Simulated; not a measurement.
`C[SiH2][SiH](O)F` → `[CH2]` (triplet) + `O[SiH](F)[SiH3]` at 400 K and 1 bar (formal loss of a carbene).

Gas-phase electronic energies from the program, PBE0-D4/def2-TZVP geometries. CBS: MP2 limit from def2 TZ/QZ plus the TZ coupled-cluster correction, frozen cores. This one scheme is used for every species. Triplets are unrestricted, without spin–orbit coupling. One conformer a species, not always the lowest.

```
           species  CCSD(T)/CBS energy (Eh)  H − E (kJ/mol)  S (J/(mol·K))
`C[SiH2][SiH](O)F`               -795.51430           249.6          420.8
 `[CH2]` (triplet)                -39.09499            59.0          205.7
 `O[SiH](F)[SiH3]`               -756.23815           165.5          373.8
```

H − E and S are ideal-gas, rigid-rotor, harmonic terms from PBE0-D4/def2-TZVP, for one conformer and one mirror image of each species, with the whole ground term of open shells counted as degenerate. 1 Eh = 2625.50 kJ/mol, R = 8.31446 J/(mol·K).

**Question.** By hand: ΔE, ΔH, ΔS and ΔG.

**Answer.** ΔE = (-39.09499) + (-756.23815) − (-795.51430) = 0.18116 Eh = 475.6 kJ/mol. Δ(H − E) = 59.0 + 165.5 − 249.6 = -25.1, so ΔH = 450.5 kJ/mol. ΔS = 205.7 + 373.8 − 420.8 = 158.7 J/(mol·K). ΔG = 450.5 − 400 × (158.7)/1000 = 387.0 kJ/mol.

**Question.** By hand: the equilibrium constant, and the temperature at which ΔG would vanish if ΔH and ΔS stayed fixed.

**Answer.** log₁₀ K = −ΔG/(RT ln 10) = -50.5. ΔG = 0 at ΔH/ΔS = 2839 K, far beyond where these terms or the molecules hold.

The number of gas molecules changes by +1, which sets the sign of ΔS. A doubt of 5 kJ/mol in ΔE shifts log₁₀ K by 0.7 here. Other conformers and mirror images would add mixing entropy, several J/(mol·K) or more a flexible species. Modes under 60 cm⁻¹, often nearly free rotors, make the harmonic entropy too high. A triplet takes part, so the spin changes. These are equilibria of isolated gas molecules and say nothing of rates. Largest T1 diagnostic: 0.013 (customary marks: 0.02 for closed shells, 0.045 for open ones).

Wall times of runs on species here (3 to 12 atoms): PBE0-D4/def2-TZVP relaxation (3 runs), 2.4 s to 7.6 min each; PBE0-D4/def2-TZVP vibrational analysis (3 runs), 1.9 s to 5 min each. They ran on 2 to 4 threads of AMD EPYC 7R13 or Arm Neoverse N1 (where recorded). Some hosts were shared with other jobs. The program was a development build.
